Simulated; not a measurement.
# A relaxation, step by step

C3H19AlSi4, singlet, PBE0-D4/def2-TZVP. Settings:

```yaml
hamiltonian: {xc: pbe0, dispersion: d4}
relax: {f_tol: 0.005, max_steps: 200}
```

Start, a step off a saddle point along its unstable mode:

```
27
angstrom
Al -1.0644 -0.2942 -1.1494
C 0.1846 0.3323 -2.6051
C -2.4835 1.0181 -0.7707
C -1.1952 -2.2556 -1.0293
H 0.5530 0.2971 -0.7417
Si 0.8132 0.2118 0.7756
Si 1.9597 2.2262 0.9394
Si -0.8073 0.2222 2.4980
Si 2.2301 -1.6086 1.1217
H -0.5195 0.0811 -3.4112
H 0.4142 1.4133 -2.6419
H 1.1316 -0.2116 -2.7677
H -2.0793 2.0263 -0.6555
H -3.1146 0.8014 0.0928
H -3.1397 1.0381 -1.6516
H -1.8580 -2.5888 -1.8394
H -1.6069 -2.6469 -0.0982
H -0.2253 -2.7294 -1.2010
H 1.0232 3.3513 0.6740
H 2.5565 2.4047 2.2880
H 3.0432 2.2597 -0.0761
H -1.7679 -0.8980 2.3434
H -1.5510 1.5070 2.5008
H -0.1356 0.0713 3.8265
H 3.0919 -1.3895 2.3161
H 3.1036 -1.7869 -0.0661
H 1.4432 -2.8526 1.3285
```

```
               step  energy less the last (meV)  largest force component (eV/Å)
                  1                       692.5                           1.213
                  3                       137.3                           0.612
                  5                        22.5                           0.149
                  7                        14.9                           0.054
                  9                         8.8                           0.034
                 11                         4.1                           0.063
                 13                         2.1                           0.036
                 15                         1.7                           0.010
                 17                         1.5                           0.016
                 19                         1.3                           0.023
                 21                         1.0                           0.029
                 23                         0.8                           0.016
25 (rejected trial)                         0.8                           0.050
                 27                         0.3                           0.019
                 29                         0.1                           0.020
                 31                         0.0                           0.005
                 33                         0.0                           0.004
```

Step 15, positions (Å) and forces (eV/Å):

```json
{"atom": "Al1", "x": "-1.130", "y": "-0.306", "z": "-1.531", "Fx": "-0.001", "Fy": "-0.002", "Fz": "-0.005"}
{"atom": "C2", "x": "-0.148", "y": "0.240", "z": "-3.145", "Fx": "0.005", "Fy": "0.001", "Fz": "0.009"}
{"atom": "C3", "x": "-2.526", "y": "0.888", "z": "-0.828", "Fx": "0.000", "Fy": "0.002", "Fz": "-0.001"}
{"atom": "C4", "x": "-1.062", "y": "-2.186", "z": "-0.956", "Fx": "0.004", "Fy": "0.007", "Fz": "-0.001"}
{"atom": "H5", "x": "0.473", "y": "0.449", "z": "-0.458", "Fx": "0.006", "Fy": "0.000", "Fz": "-0.002"}
{"atom": "Si6", "x": "0.936", "y": "0.328", "z": "0.973", "Fx": "-0.005", "Fy": "-0.007", "Fz": "0.002"}
{"atom": "Si7", "x": "2.230", "y": "2.247", "z": "1.309", "Fx": "-0.004", "Fy": "0.002", "Fz": "-0.008"}
{"atom": "Si8", "x": "-0.871", "y": "0.320", "z": "2.455", "Fx": "0.006", "Fy": "0.002", "Fz": "0.009"}
{"atom": "Si9", "x": "2.241", "y": "-1.604", "z": "1.155", "Fx": "-0.008", "Fy": "0.000", "Fz": "-0.001"}
{"atom": "H10", "x": "-0.733", "y": "-0.007", "z": "-4.039", "Fx": "-0.001", "Fy": "-0.001", "Fz": "0.002"}
{"atom": "H11", "x": "0.041", "y": "1.317", "z": "-3.179", "Fx": "-0.002", "Fy": "-0.003", "Fz": "-0.001"}
{"atom": "H12", "x": "0.813", "y": "-0.274", "z": "-3.246", "Fx": "-0.004", "Fy": "0.002", "Fz": "-0.001"}
{"atom": "H13", "x": "-2.158", "y": "1.904", "z": "-0.654", "Fx": "-0.001", "Fy": "-0.004", "Fz": "-0.002"}
{"atom": "H14", "x": "-2.994", "y": "0.536", "z": "0.095", "Fx": "0.001", "Fy": "-0.002", "Fz": "-0.003"}
{"atom": "H15", "x": "-3.327", "y": "0.976", "z": "-1.573", "Fx": "0.001", "Fy": "-0.001", "Fz": "0.003"}
{"atom": "H16", "x": "-1.848", "y": "-2.744", "z": "-1.481", "Fx": "-0.002", "Fy": "-0.002", "Fz": "-0.002"}
{"atom": "H17", "x": "-1.248", "y": "-2.326", "z": "0.113", "Fx": "-0.001", "Fy": "0.000", "Fz": "0.001"}
{"atom": "H18", "x": "-0.116", "y": "-2.676", "z": "-1.202", "Fx": "0.000", "Fy": "0.001", "Fz": "-0.001"}
{"atom": "H19", "x": "1.408", "y": "3.460", "z": "1.064", "Fx": "-0.002", "Fy": "0.010", "Fz": "0.000"}
{"atom": "H20", "x": "2.713", "y": "2.262", "z": "2.714", "Fx": "0.004", "Fy": "-0.003", "Fz": "0.010"}
{"atom": "H21", "x": "3.401", "y": "2.255", "z": "0.392", "Fx": "0.002", "Fy": "-0.003", "Fz": "-0.002"}
{"atom": "H22", "x": "-1.786", "y": "-0.822", "z": "2.203", "Fx": "0.002", "Fy": "0.000", "Fz": "-0.002"}
{"atom": "H23", "x": "-1.620", "y": "1.600", "z": "2.377", "Fx": "0.000", "Fy": "-0.001", "Fz": "-0.001"}
{"atom": "H24", "x": "-0.290", "y": "0.182", "z": "3.818", "Fx": "-0.005", "Fy": "0.000", "Fz": "-0.002"}
{"atom": "H25", "x": "3.004", "y": "-1.520", "z": "2.429", "Fx": "0.003", "Fy": "0.003", "Fz": "0.001"}
{"atom": "H26", "x": "3.199", "y": "-1.675", "z": "0.021", "Fx": "0.002", "Fy": "0.000", "Fz": "-0.005"}
{"atom": "H27", "x": "1.398", "y": "-2.826", "z": "1.173", "Fx": "-0.002", "Fy": "-0.003", "Fz": "0.002"}
```

Last step (33):

Al1  (-1.109, -0.305, -1.532)
C2  (-0.125, 0.276, -3.131)
C3  (-2.566, 0.825, -0.851)
C4  (-0.975, -2.179, -0.953)
H5  (0.431, 0.530, -0.435)
Si6  (0.909, 0.359, 0.986)
Si7  (2.275, 2.224, 1.339)
Si8  (-0.894, 0.373, 2.473)
Si9  (2.154, -1.618, 1.115)
H10  (-0.680, -0.009, -4.034)
H11  (0.009, 1.361, -3.174)
H12  (0.862, -0.189, -3.209)
H13  (-2.254, 1.863, -0.696)
H14  (-3.011, 0.465, 0.081)
H15  (-3.374, 0.856, -1.593)
H16  (-1.715, -2.771, -1.506)
H17  (-1.193, -2.331, 0.108)
H18  (0.000, -2.628, -1.167)
H19  (1.504, 3.476, 1.125)
H20  (2.775, 2.192, 2.739)
H21  (3.435, 2.198, 0.409)
H22  (-1.806, -0.772, 2.225)
H23  (-1.644, 1.651, 2.381)
H24  (-0.319, 0.246, 3.840)
H25  (3.148, -1.463, 2.211)
H26  (2.877, -1.843, -0.164)
H27  (1.288, -2.786, 1.413)
(Å)

The run took 85 s on 4 CPU threads of an AMD EPYC 7R13 and a share of one NVIDIA H100 (shared host), with 1.2 GiB of host memory at its peak.
